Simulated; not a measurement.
Species: GeF3, charge 0, doublet. GeF3 (SMILES [F][Ge]([F])[F], doublet).
B3LYP-D3(BJ)/def2-TZVP minimum from the program:
```xyz
4

Ge     0.2273    -0.1978    -0.0141
F      0.7837     1.4450     0.0126
F     -0.8472    -0.3310    -1.3693
F     -0.7447    -0.4108     1.4068
```
Charge 0, spin multiplicity 2.

Atomisation energy term by term, kcal/mol (programs: the program). Radicals and triplets start from unrestricted determinants; spin-orbit coupling is neglected. Correlated methods leave the cores frozen (noble-gas shells, and filled d and f shells in the p block). No relativity. CBS(X,Y): correlation extrapolated as X^-3, Hartree-Fock from the larger set (Q,5: extrapolated as (X+1)exp(-9√X)). A bracket is a step between two methods taken in the basis named.

| term | basis | kcal/mol |
|---|---|---|
| Hartree-Fock | CBS(cc-pVQZ,cc-pV5Z) | 222.16 |
| CCSD correlation | CBS(cc-pVQZ,cc-pV5Z) | 106.37 |
| (T) | CBS(cc-pVQZ,cc-pV5Z) | 10.38 |
| CCSDT(Q) - CCSD(T) | cc-pVDZ | 1.08 |
| minus zero-point energy | B3LYP-D3(BJ)/def2-TZVP, harmonic | -3.93 |
| sum: D0 |  | 336.1 |
